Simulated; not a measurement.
Input (RI-MP2/def2-TZVPP):
A basis named .json is the Basis Set Exchange file of that set.

Input:
```yaml
crystal:
  periodic: [false, false, false]
  atoms:
    - {symbol: Tl, position_ang: [-0.00000000, -0.00000000, -0.47480352]}
    - {symbol: Cl, position_ang: [0.00000000, 0.00000000, 2.26229912]}
basis:
  gaussian:
    orbitals: def2-TZVPP
    fitting: {mean_field: def2-universal-jkfit, correlation: def2-TZVPP-RIFIT.json}
total_charge: -1
magnetization: {spin_polarized: true, initial_magnetization: 1}
correlation: {method: mp2, electrons: outside_noble_gas}
```

End of the output:

```
integrals: 0.03 GiB planned
379 factors; integrals over basis functions are off by at most 1.4e0 eV
307 factors; integrals over basis functions are off by at most 7.9e-1 eV
mean field: 0.19 GiB planned
mean field evaluation 1: about -17172.6837 eV, gradient 9.6e0 eV
mean field evaluation 2: about -17173.1052 eV, gradient 5.9e0 eV
mean field evaluation 4: about -17173.2854 eV, gradient 6.8e-1 eV
mean field evaluation 8: about -17172.8237 eV, gradient 3.9e0 eV
mean field evaluation 16: about -17173.1794 eV, gradient 1.7e0 eV
mean field -17173.30316230 eV, -631.1072507315 hartree, gradient 1.6e-6 eV, S^2 0.759374; 4 other end points of the search recorded, 0 dependent functions left out
14 core orbitals not correlated, not the lowest: weight in the atoms' cores, before any rotation towards them, 0.980 or more for the frozen orbitals, at most 0.028 for the correlated occupied ones
reference -17173.30316230 eV, -631.1072507315 hartree; 6, 5 occupied and 72, 73 virtual orbitals, 307 factors
second order -6.38976440 eV of doubles, -0.00000000 eV of singles
Total energy: -17179.69292670 eV, -631.3420702420 hartree
```
